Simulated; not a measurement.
```yaml
crystal:
  periodic: [false, false, false]
  atoms:
    - {symbol: Ca, position_ang: [-1.988240, 1.027120, 0.587997]}
    - {symbol: Ca, position_ang: [1.691696, 0.738769, 1.396065]}
    - {symbol: Ca, position_ang: [-0.225095, -2.294615, 0.207426]}
    - {symbol: Ca, position_ang: [0.521748, 0.528775, -2.191326]}
    - {symbol: Te, position_ang: [-2.083381, -0.909830, -1.718672]}
    - {symbol: Te, position_ang: [0.278040, 2.824944, -0.254957]}
    - {symbol: Te, position_ang: [-0.643085, -0.651303, 2.697904]}
    - {symbol: Te, position_ang: [2.448317, -1.263849, -0.724426]}
basis:
  gaussian: {orbitals: def2-SVP, initial_orbitals: start.molden}
total_charge: 1
magnetization: {spin_polarized: true, initial_magnetization: 1}
hamiltonian: {xc: {name: wB97X-V}}
scf: {omitted_lower_state_checks: [starts]}
output: {orbitals: {seedname: orbitals}}
```

The file start.molden holds the orbitals of an earlier run on this structure, at another level or in another basis.

```sh
$ dft run in.yaml --threads 4 --pin off --events-out ev --progress --plain --max-ram 4787MiB
```

Task: Does this run fit into the memory that it is given?

Result: No. It has 200 basis functions, and the program plans for 8 GiB where 5 GiB are given.

The wB97X-V/def2-SVP single point behind this (8 atoms in its input) lasted 3.2 s of wall time on 4 threads of Arm Neoverse V1. The host was shared with other jobs. The program was a development build.
